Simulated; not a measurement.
`C[CH2][In]([F])[CH2]C` → `C[CH2][InH][F]` + ethylene at 400 K and 1 bar (β-hydride elimination).

Isolated molecules relaxed with PBE0-D4/def2-TZVP; ΔE leaves out vibrations. CBS: MP2 limit from def2 TZ/QZ plus the TZ coupled-cluster correction, frozen cores. This one scheme is used for every species. Elements past krypton have def2 core potentials. For In outer-core shells are correlated without core-valence functions, which leaves a few kJ/mol of doubt a bond. One conformer a species, not always the lowest.

```json
{"species": "`C[CH2][In]([F])[CH2]C`", "CCSD(T)/CBS energy (Eh)": "-447.87148", "H − E (kJ/mol)": "388.9", "S (J/(mol·K))": "485.1"}
{"species": "`C[CH2][InH][F]`", "CCSD(T)/CBS energy (Eh)": "-369.34165", "H − E (kJ/mol)": "220.9", "S (J/(mol·K))": "388.8"}
{"species": "`C=C`", "CCSD(T)/CBS energy (Eh)": "-78.48111", "H − E (kJ/mol)": "149.4", "S (J/(mol·K))": "232.7"}
```

H − E and S are ideal-gas, rigid-rotor, harmonic terms from PBE0-D4/def2-TZVP, for one conformer and one mirror image of each species. 1 Eh = 2625.50 kJ/mol, R = 8.31446 J/(mol·K).

**Question.** By hand: ΔE, ΔH, ΔS and ΔG.

**Answer.** ΔE = (-369.34165) + (-78.48111) − (-447.87148) = 0.04872 Eh = 127.9 kJ/mol. Δ(H − E) = 220.9 + 149.4 − 388.9 = -18.6, so ΔH = 109.3 kJ/mol. ΔS = 388.8 + 232.7 − 485.1 = 136.4 J/(mol·K). ΔG = 109.3 − 400 × (136.4)/1000 = 54.7 kJ/mol.

**Question.** By hand: the equilibrium constant, and the temperature at which ΔG would vanish if ΔH and ΔS stayed fixed.

**Answer.** log₁₀ K = −ΔG/(RT ln 10) = -7.1. ΔG = 0 at ΔH/ΔS = 801 K.

The number of gas molecules changes by +1, which sets the sign of ΔS. A doubt of 5 kJ/mol in ΔE shifts log₁₀ K by 0.7 here. Other conformers and mirror images would add mixing entropy, several J/(mol·K) or more a flexible species. Modes under 60 cm⁻¹, often nearly free rotors, make the harmonic entropy too high. These are equilibria of isolated gas molecules and say nothing of rates. Largest T1 diagnostic: 0.014 (customary marks: 0.02 for closed shells, 0.045 for open ones).

Wall times of runs on species here (6 to 16 atoms): PBE0-D4/def2-TZVP relaxation (3 runs), 2.9 s to 1.7 min each on 2 to 4 threads, plus one NVIDIA H100 GPU for one of the runs; PBE0-D4/def2-TZVP vibrational analysis (3 runs), 12 s to 3.5 min each on 2 to 4 threads, plus one NVIDIA H100 GPU for one of the runs. The processor was AMD EPYC 7R13 (where recorded). Some hosts and some GPUs were shared, so the times are rough. The program was a development build.
